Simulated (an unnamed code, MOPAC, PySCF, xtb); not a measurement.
Donor–acceptor adduct: BFH2 (SMILES BF) (first 4 atoms) with H2O (SMILES O); geometry from B3LYP-D3(BJ)/def2-TZVP, rigid monomers moved along the line of their centres of mass till B1···O5 is 2.46 Å.
(charge 0, multiplicity 1):
```tsv
atom	x (Å)	y (Å)	z (Å)
B	-0.3208	0.5431	1.3224
F	-0.5859	-0.6921	0.7760
H	0.7139	1.0478	0.9814
H	-1.2811	1.2327	1.5314
O	0.2948	0.1799	3.6779
H	1.0396	-0.4376	3.6518
H	-0.4532	-0.2980	4.0636
```

Counterpoise-corrected where a basis set is named; no monomer relaxation. Rows marked so take none.

Cores are frozen in the correlated methods. CBS: X⁻³ extrapolation of the correlation energy, Hartree–Fock from the larger set. Rows in 6-31G*, STO-3G carry no dispersion term and start afresh at each structure (6-31G* with six Cartesian d functions). The state that PM3 reach isn't checked.

The values were computed with the unnamed code (Gaussian basis) for Hartree–Fock, density functionals and correlated methods; MOPAC for PM3 (differences of heats of formation); PySCF for 6-31G* rows, STO-3G rows, the dispersion terms; xtb for the GFN methods. Values without a source in brackets are computed.

| level | interaction energy (kcal/mol) |
|---|---|
| PM3 | -8.16 |
| GFN1-xTB | -7.33 |
| HF/STO-3G (no counterpoise) | -10.50 |
| BP86/6-31G* (no counterpoise) | -11.88 |
| r2SCAN/def2-TZVPPD | -9.80 |
| B3LYP-D3(BJ)/def2-TZVPPD | -8.88 |
| M06-2X/6-31G* (no counterpoise) | … |
| wB97X-V/def2-TZVPPD | -8.97 |
| CCSD(T)/CBS(aug-cc-pVDZ, aug-cc-pVTZ) | … |

Task: What belongs in the gaps?

Result: 
- M06-2X/6-31G* (no counterpoise), interaction energy (kcal/mol): -12.64
- CCSD(T)/CBS(aug-cc-pVDZ, aug-cc-pVTZ), interaction energy (kcal/mol): -8.62

The unnamed code is a first-principles code.
